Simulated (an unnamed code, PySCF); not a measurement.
Breaking the Be1–H2 bond and 1 like it together in BeH2 (SMILES [BeH2]) (multiplicity 1 held, fragments rigid). Energies count from the point at 1.330 Å.
Geometry at that point (charge 0, multiplicity 1):
| atom | x (Å) | y (Å) | z (Å) |
|---|---|---|---|
| Be | 0.0000 | 0.0000 | 0.0000 |
| H | 0.0000 | 0.0000 | -1.3301 |
| H | 0.0000 | 0.0000 | 1.3301 |

R- and RO- levels are restricted; in cc, def2 and unpolarised 6-31G sets they are followed outwards from rest. Unrestricted levels (U-) break spin symmetry where that is lower. Active spaces are followed from a long bond inwards. Full CI gives the lowest state of the spin. Curves can end on different states.

Cores are frozen in the correlated methods. Rows in 3-21G carry no dispersion term and start afresh at each structure.

Codes used: unnamed code (Gaussian basis) for Hartree–Fock, density functionals and correlated methods; PySCF for 3-21G rows. Each number belongs to the level named beside it.

| level | energy at R = 4.256 Å (kcal/mol) |
|---|---|
| R-HF/3-21G | 287.04 |
| U-wB97X-V/cc-pVTZ | 152.37 |
| R-MP2/cc-pVTZ | 133.37 |
| U-CCSD/cc-pVTZ | 144.03 |
| R-CCSD(T)/cc-pVTZ | 133.42 |
| CASSCF(4,4)/cc-pVTZ | ? |
| FIC-MRCISD on CASSCF(4,4)/cc-pVTZ | 144.37 |
| FIC-MRCISD+Q on CASSCF(4,4)/cc-pVTZ | 144.24 |
| FCI/cc-pVTZ | 144.50 |

Restricted coupled cluster breaks down with both bonds stretched this far: R-CCSD(T) ends below full CI (133.42 against 144.50 kcal/mol), which is a failure of the method and not the true energy of breaking the bonds.

Question: Complete the blanks.

Answer: 
- CASSCF(4,4)/cc-pVTZ, energy at R = 4.256 Å (kcal/mol): 129.93

Doubts at one or more of the structures used: a restricted determinant that unrestricted orbitals would lower (R-HF/3-21G, R-MP2/cc-pVTZ, R-CCSD(T)/cc-pVTZ); a spin-contaminated determinant (U-wB97X-V/cc-pVTZ, U-CCSD/cc-pVTZ); T1 above 0.05 (U-CCSD/cc-pVTZ, R-CCSD(T)/cc-pVTZ); other coupled-cluster roots lie near (R-CCSD(T)/cc-pVTZ).

The unnamed code is a first-principles code.
